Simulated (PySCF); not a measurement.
Ligand exchange on a metal centre used in film growth or etching (Zr OCH3-H). Isolated molecules, 0 K electronic values unless said otherwise. One relaxed conformer stands for each flexible species; it need not be the lowest.

The numbers are results of PySCF with B3LYP-D3(BJ)/def2-TZVP // BP86-D3(BJ)/def2-SVP, not measurements. All candidates: neutral, multiplicity 1. B3LYP has the VWN-RPA correlation part, as in Gaussian. 

```
Item             Result
-------------  --------
HOMO–LUMO gap   5.77 eV
HOMO           -7.71 eV
LUMO           -1.94 eV
```

Problem. Say which member has these values.
A. [Zr(H)4]
B. [Zr(OCH3)4]
C. [Zr(OCH3)(H)3]
D. [Zr(OCH3)2(H)2]

Solution. C, [Zr(OCH3)(H)3]. The others give [Zr(H)4]: 5.58 eV, -8.34 eV, -2.76 eV; [Zr(OCH3)4]: 7.17 eV, -7.29 eV, -0.12 eV; [Zr(OCH3)2(H)2]: 5.76 eV, -7.27 eV, -1.51 eV
